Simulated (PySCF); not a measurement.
# Indirect couplings

Bonds: C1-C2, C2-N3, N3-C4, C4-C5, C4-C6, C6-N7. C1 carries H8, H9, H10; C2 carries H11, H12; C5 carries H13, H14, H15; C6 carries H16; N7 carries H17.

Couplings: B3LYP/pcJ-1 (spin–dipole term only in couplings to heteroatoms) in PySCF, geometry GFN2-xTB; gas phase, one conformer, non-relativistic. Couplings are averaged over pairs made equivalent by symmetry, fast rotation or ring inversion, so a value needn't be that of the named pair in this geometry, while other rotamers aren't included; one pair stands for each set, and the list holds a selection of those of at least 1.5 Hz over up to four bonds.

Isotopes: ¹³C, ¹H, ¹⁵N.

```
    pair  bonds  J (Hz)
  C1, C2      1    42.1
  C1, H8      1   132.8
 C2, H11      1   134.8
  N3, C4      1       ?
  C4, C5      1    41.3
  C4, C6      1       ?
 C5, H13      1       ?
  C6, N7      1    -8.2
 C6, H16      1   168.5
 N7, H17      1   -55.5
  C2, H8      2    -4.0
  N3, C5      2     2.9
  N3, C6      2   -15.3
  C5, C6      2     7.5
  H8, H9      2   -13.1
H11, H12      2       ?
H13, H14      2   -15.6
  C1, C4      3     6.9
  C2, C5      3       ?
  C2, C6      3       ?
  N3, N7      3     3.4
 N3, H13      3    -1.7
 C4, H11      3       ?
 C5, H16      3     2.3
 C6, H13      3     2.5
H16, H17      3       ?
```

Question: Estimate the withheld couplings, with signs.

Answer: 
- ¹J(N3,C4) = -8.6 Hz (bond length 1.269 Å)
- ¹J(C4,C6) = 72.0 Hz (bond length 1.468 Å)
- ¹J(C5,H13) = 134.9 Hz (mean over equivalent pairs that range from 130.6 to 143.3 Hz in this conformer)
- ²J(H11,H12) = -20.9 Hz (angle at C2 107°)
- ³J(C2,C5) = 7.3 Hz (dihedral angle 0°)
- ³J(C2,C6) = 10.0 Hz (dihedral angle 180°)
- ³J(C4,H11) = 6.2 Hz (dihedral angle 57°)
- ³J(H16,H17) = 17.1 Hz (dihedral angle 0°)

The B3LYP/pcJ-1 indirect spin-spin coupling run behind this (17 atoms in its input) took 2.3 min on one thread of AMD EPYC, with a peak memory of 1.1 GiB. The host was shared, so the time is rough.
